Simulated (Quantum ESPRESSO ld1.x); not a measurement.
Species: No2+. Configuration: [Rn] 5f13 7d1 (not the ground configuration).

Calculated with ld1.x of Quantum ESPRESSO 7.5: scalar-relativistic Kohn-Sham, LDA (Slater exchange, VWN5 correlation), spin-polarised, spherical densities, point nucleus; open shells are filled with parallel spins first.

Energy parts (eV):
part                      energy
total                  -995214.4
kinetic                1238237.4
electron-nucleus      -2580676.4
Hartree                 362299.7
exchange-correlation    -15075.0

Orbitals (lengths in bohr, moments of r in powers of bohr; r(max) is where P^2 peaks):
| orbital | occ. | eigenvalue (eV) | r(max) |
|---|---|---|---|
| 1s up | 1 | -150392 | 0.0066 |
| 1s down | 1 | -150392 | 0.0066 |
| 2s up | 1 | -29321.3 | 0.041 |
| 2s down | 1 | -29321.2 | 0.041 |
| 2p up | 3 | -23275.3 | 0.036 |
| 2p down | 3 | -23275.3 | 0.036 |
| 3s up | 1 | -7653.28 | 0.116 |
| 3s down | 1 | -7653.13 | 0.116 |
| 3p up | 3 | -6016.15 | 0.122 |
| 3p down | 3 | -6015.99 | 0.122 |
| 3d up | 5 | -4834.02 | 0.101 |
| 3d down | 5 | -4833.89 | 0.101 |
| 4s up | 1 | -2077.67 | 0.259 |
| 4s down | 1 | -2077.56 | 0.259 |
| 4p up | 3 | -1546.30 | 0.282 |
| 4p down | 3 | -1546.19 | 0.282 |
| 4d up | 5 | -1096.13 | 0.284 |
| 4d down | 5 | -1096.00 | 0.284 |
| 4f up | 7 | -646.408 | 0.242 |
| 4f down | 7 | -646.242 | 0.242 |
| 5s up | 1 | -501.204 | 0.523 |
| 5s down | 1 | -500.738 | 0.523 |
| 5p up | 3 | -329.328 | 0.589 |
| 5p down | 3 | -328.763 | 0.589 |
| 5d up | 5 | -173.387 | 0.654 |
| 5d down | 5 | -172.764 | 0.654 |
| 5f up | 7 | -31.8502 | 0.780 |
| 5f down | 6 | -31.2564 | 0.780 |
| 6s up | 1 | -89.7345 | 1.09 |
| 6s down | 1 | -89.2064 | 1.09 |
| 6p up | 3 | -49.8392 | 1.33 |
| 6p down | 3 | -49.4472 | 1.33 |
| 7d up | 1 | -7.9755 | 5.49 |
| 7d down | 0 | -7.3862 | 5.53 |

The highest occupied level is 7d up at -7.976 eV. Spin moment in Bohr magnetons: 2.

The run behind this needed 1.1 s of wall time on one thread (processor not recorded).
